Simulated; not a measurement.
`C[Si](N)(O)F` + HCl → `C[Si](O)(F)Cl` + NH₃  (ligand exchange at the Si–N bond)

Computed with an electronic-structure code on PBE0-D4/def2-TZVP structures; ΔE is electronic, products minus reactants. CCSD(T)/CBS adds triple-zeta CCSD(T) − MP2 to the extrapolated MP2 energy (def2 sets, frozen cores). This one scheme is used for every species. DFT in def2-TZVPP. B3LYP here is the variant with VWN-RPA as its local correlation; programs differ in this. Each species was taken in one conformer, which may not be the lowest.

Task: Is it downhill or uphill in electronic energy at CCSD(T)/CBS, and by how much? (Best estimate.)

Result: The calculation gave: Downhill: ΔE = -41.6 kJ/mol.

Task: What do these levels give: B97M-V, B3LYP-D4, ωB97X-V, B2PLYP, BLYP, B3LYP, BHLYP, HF/def2-TZVPP, SCS-MP2/def2-TZVPP, CCSD/def2-TZVPP, SCS-MP2/def2-QZVPP, MP2/CBS(def2)? (Best estimate.)

Result: The calculation gave: B97M-V -47.7, B3LYP-D4 -41.6, ωB97X-V -42.4, B2PLYP -41.6, BLYP -42.9, B3LYP -41.3, BHLYP -39.3, HF/def2-TZVPP -39.9, SCS-MP2/def2-TZVPP -40.9, CCSD/def2-TZVPP -37.7, SCS-MP2/def2-QZVPP -42.2, MP2/CBS(def2) -45.4 kJ/mol.

Largest T1 diagnostic among the species: 0.010.

At CCSD(T), def2-SVP lies +3.3 kJ/mol from the extrapolated value and def2-TZVPP +2.5 kJ/mol. Leaving LDA and LC-ωPBE aside and taking each functional with its dispersion term where it has one, the values, not all of them listed here, spread over 10.1 kJ/mol, from B97M-V to CAM-B3LYP-D4. LDA lies +8.6 kJ/mol from PBE without D4. From BLYP to BHLYP (50 % exact exchange), in def2-TZVPP and without D4, ΔE moves by +3.6 kJ/mol.

Wall-clock times of runs on species here (2 to 11 atoms): PBE0-D4/def2-TZVPP single point (4 runs), 0.2 to 2.7 s each on 2 to 4 threads; B3LYP-D4/def2-TZVPP single point (4 runs), 0.25 to 4.2 s each on 2 to 4 threads; CCSD(T)/def2-QZVPP single point (2 runs), 0.95 to 10 s each on 2 threads; PBE0-D4/def2-TZVP vibrational analysis (4 runs), 1.5 s to 1.8 min each on 2 to 4 threads. They ran on AMD EPYC 7R13 or Intel Xeon 6975P-C (where recorded). Some hosts were shared with other jobs. The program was a development build.
